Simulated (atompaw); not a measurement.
Pseudopotential generation for lanthanum (La): PAW (atompaw), LDA (PW92), scalar-relativistic.

- Element: La
- Generator: atompaw 4.2.0.5
- Type: PAW
- Functional: LDA (PW92)
- Relativity: scalar-relativistic
- Frozen core: [Xe]
- Valence charge: 3
- Reference configuration: 4f0 5d1 6s2 6p0
- Partial waves: 6s (bound): rc 3.00 bohr; 6s channel at 1.25 Ry: rc 3.00 bohr; 6p (bound, empty): rc 3.00 bohr; 6p channel at 3.55 Ry: rc 3.00 bohr; 5d (bound): rc 2.70 bohr; 5d channel at 0.55 Ry: rc 3.00 bohr; 4f (bound, empty): rc 0.90 bohr; 4f channel at 1.45 Ry: rc 0.90 bohr
- Local potential: troulliermartins scheme with l = 4 at 0 Ry, radius 2.35 bohr
- Core correction: smooth core density matched at 2.45 bohr
- Augmentation charge: gaussian compensation charge, radius 2.20 bohr; PAW radius 3.00 bohr; waves and projectors: custom polynom gramschmidtortho

Calculated quality:

| Item | Value |
| --- | --- |
| Cutoffs needed | 8 Ry and 12 Ry (the cutoffs (Ry, on a coarse ladder) from which the occupation-weighted sum of valence levels, in a spherical-Bessel basis at the reference potential, stays within 10 and 1 mRy of its value at 400 Ry) The cutoffs count occupied waves only; the empty 4f level needs 140 Ry at the loose tolerance. |
| Ghost test | ghost states, extra bound levels that the all-electron valence spectrum of the same l lacks: s at -42.9 eV, p at -24.3 eV; a true bound ghost makes a file unfit for plane-wave use (spherical-Bessel basis up to 400 Ry, 20 bohr box) |
| Lowest eigenvalue of the overlap operator | 0.43 (s channel) |
| Overlap eigenvalues printed by atompaw (projector basis) | 0.00947, 0.0603, 0.481, 2.57, 23, 86.2, 218, 524 |
| Share of each valence orbital outside the PAW sphere | 6s 84 %, 6p 95 %, 5d 42 %, 4f 2 % |

Generation and tests took about 9.8 s on one core of a shared server CPU.
